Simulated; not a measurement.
The structure below was handed to an optimiser as a first guess. [Zn(OH)]+, multiplicity 3.

```xyz
3

Zn    -0.8834    -0.6796    -0.7640
O      0.3781    -0.1607     0.2745
H      0.5053     0.8403     0.4895
```
Charge +1, spin multiplicity 3.

The numbers are results of CAM-B3LYP/def2-TZVP, unrestricted as run, not measurements.

After 8 energy evaluations the energy has fallen by 21.2 kcal/mol and the intended bonds are there. The end point (Cs): minimum.

Final geometry:
```xyz
3

Zn    -1.0792    -0.8480    -0.9354
O      0.4628    -0.0492     0.3532
H      0.6164     0.8973     0.5823
```

At this level the state lies 31.3 kcal/mol above the end found at multiplicity 1. At the end point <S²> = 2.00. Bonds are judged by distance (1.2 times the sum of covalent radii, 1.32 for bridging hydrogen, 1.5 where pieces are held stiffly; atoms across a flat four-ring of two O, N, S or halogen bridges, and doubly bridged s-block atoms, are not joined).
